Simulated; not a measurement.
A set of 12 reactions (substitution), with CCSD(T)/CBS values in kJ/mol:

```tsv
reaction	ΔE
`CC1(O)C=N1` + CH₃NH₂ → `CNC1(O)C=N1` + CH₄	2.1
`OC[SiH](O)S` + `NBO` → `OBNCO` + `O[SiH2]S`	35.6
`FC[NH][AlH2]` + H₂S → `[AlH2][NH]CS` + H–F	-10.1
`CCB(O)OC` + `O[SiH](F)S` → `CS[SiH](O)F` + `CCB(O)O`	-43.3
`CCC(C)=O` + H₂S → `CCC(=O)S` + CH₄	-19.4
`O[SiH2]C(F)F` + H₂Te → `O[SiH2]C(F)[TeH]` + H–F	-42.8
`C/N=C/Cl` + `[SiH3]O[Si]S` → `CS[Si]O[SiH3]` + `N=CCl`	-8.9
`C=NC(=N)F` + H₂S → `C=NC(=N)S` + H–F	-15.3
`CCC[SiH2]S` + `O[SiH2][TeH]` → `C[Te][SiH2]O` + `CC[SiH2]S`	0.5
`O/C=N/[SiH3]` + NH₃ → `N/C=N/[SiH3]` + H₂O	-7.3
`B/C(C)=C/F` + HCl → `B/C(C)=C/Cl` + H–F	-17.7
`CB(O)SCO` + `[OH][Mg][SH]` → `C[S][Mg][OH]` + `OBSCO`	78.4
```

Calculated with an electronic-structure code (gas phase, PBE0-D4/def2-TZVP geometries, no zero-point term in ΔE). CBS: MP2 limit from def2 TZ/QZ plus the TZ coupled-cluster correction, frozen cores. This one scheme is used for every species. Double bonds are as drawn, so ΔE can hold a change between cis and trans. Functionals use def2-TZVPP. B3LYP here is the variant with VWN-RPA as its local correlation; programs differ in this. def2 core potentials past Kr. For Mg, Te outer-core shells are correlated without core-valence functions, which leaves a few kJ/mol of doubt a bond. Each species was taken in one conformer, which may not be the lowest.

**Question.** Give the mean, mean absolute and largest difference (level minus CCSD(T)/CBS, kJ/mol) for: PBE-D4, r2SCAN-D4, PBE0-D4, ωB97M-V, B2PLYP, r2SCAN, PBE0, B3LYP, HF/def2-TZVPP, HF/def2-QZVPP, MP2/def2-QZVPP, SCS-MP2/def2-QZVPP, MP2/CBS(def2), CCSD/CBS(def2). (Best estimate.)

**Answer.** The program gave:
```tsv
level	mean	mean absolute	largest
PBE-D4	0.5	4.5	-16.1
r2SCAN-D4	4.0	7.3	19.4
PBE0-D4	2.2	4.3	13.5
ωB97M-V	6.2	6.9	21.7
B2PLYP	4.2	6.9	21.2
r2SCAN	4.5	7.6	21.3
PBE0	4.2	6.2	21.0
B3LYP	7.2	10.5	32.1
HF/def2-TZVPP	14.7	18.5	53.3
HF/def2-QZVPP	14.7	18.5	52.2
MP2/def2-QZVPP	-4.6	4.9	-12.3
SCS-MP2/def2-QZVPP	-0.7	1.8	-4.1
MP2/CBS(def2)	-6.1	6.6	-15.6
CCSD/CBS(def2)	2.4	2.7	6.4
```

The largest T1 diagnostic in the set is 0.015, for `C=NC(=N)S` (customary mark 0.02).

CCSD(T)/CBS is a level of theory with its own doubt, and the functionals carry their triple-zeta basis error, so these figures describe this set and don't rank the functionals.

Wall-clock times of runs on species here (2 to 15 atoms): PBE-D4/def2-TZVPP single point (42 runs), 0.2 to 7.5 s each on 2 to 4 threads, plus one NVIDIA H100 GPU for 3 of the runs; CCSD(T)/def2-QZVPP single point (10 runs), 0.75 to 39 s each on 2 threads, plus one NVIDIA H100 GPU for 3 of the runs; MP2/def2-QZVPP single point (31 runs), 3.8 to 38 s each on 2 to 4 threads, plus one NVIDIA H100 GPU for 3 of the runs; PBE0-D4/def2-TZVP vibrational analysis (29 runs), 0.8 s to 4.5 min each on 2 to 4 threads. They ran on various AMD EPYC, Arm Neoverse and Intel Xeon processors (where recorded). Some hosts and some GPUs were shared, and the program was a development build.
